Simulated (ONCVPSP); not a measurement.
Np: excitation energies, all-electron against ONCV

```
Element                 : neptunium (Np)
Generator               : ONCVPSP 4.0.1
Type                    : optimised norm-conserving Vanderbilt (ONCV)
Functional              : PBEsol
Relativity              : scalar-relativistic
Frozen core             : [Xe] 4f14 5d10
Valence charge          : 15
Reference configuration : 5f4 6s2 6p6 6d1 7s1.75 7p0.25
Partial waves           : 6s+7s: rc 2.75 bohr, ncon 4, nbas 8, qcut 3.5 1/bohr, 2 projectors; 6p+7p: rc 2.45 bohr, ncon 4, nbas 7, qcut 6.2 1/bohr, 2 projectors; 6d: rc 2.50 bohr, ncon 5, nbas 9, qcut 4.4 1/bohr, 2 projectors, debl 2.8 Ha; 5f: rc 1.10 bohr, ncon 4, nbas 7, qcut 10.3 1/bohr, local
Local potential         : the f channel
Core correction         : Teter function, fcfact 5.75, rcfact 1.55
```

Energies are relative to the spin-unpolarised reference configuration 5f4 6s2 6p6 6d1 7s1.75 7p0.25; without spin polarisation the order of configurations can differ from experiment.

```json
{"valence configuration": "5f4 6s2 6p6 6d1 7s1 7p0", "charge": "+1", "ΔE all-electron (eV)": "6.044", "error AE − PS (meV)": "-4.4"}
{"valence configuration": "5f4 6s2 6p6 6d1 7s0 7p0", "charge": "+2", "ΔE all-electron (eV)": "18.281", "error AE − PS (meV)": "-19"}
{"valence configuration": "5f5 6s2 6p6 6d1 7s0 7p0", "charge": "+1", "ΔE all-electron (eV)": "6.513", "error AE − PS (meV)": "-37"}
```

**Question.** What are ΔE and the potential's error for 5f4 6s2 6p6 6d1 7s2 7p0?

**Answer.** ΔE = -0.812 eV all-electron; the error (AE − PS) is +0.3 meV.

Levels in the configuration 5f4 6s2 6p6 6d1 7s0 7p0:

```tsv
level	all-electron (eV)	pseudo (eV)
5f	-17.528	-17.578
6s	-63.344	-63.409
6p	-37.286	-37.268
6d	-14.291	-14.279
```

Note: ghosts flagged at negative energy: s at -280.3 eV, p at -102.9 eV; GHOST(+) flagged for d at 59.4 eV. A true bound ghost makes a file unfit for plane-wave use.

Run time: the ONCVPSP run behind this took 8.4 s on one thread (processor not recorded).
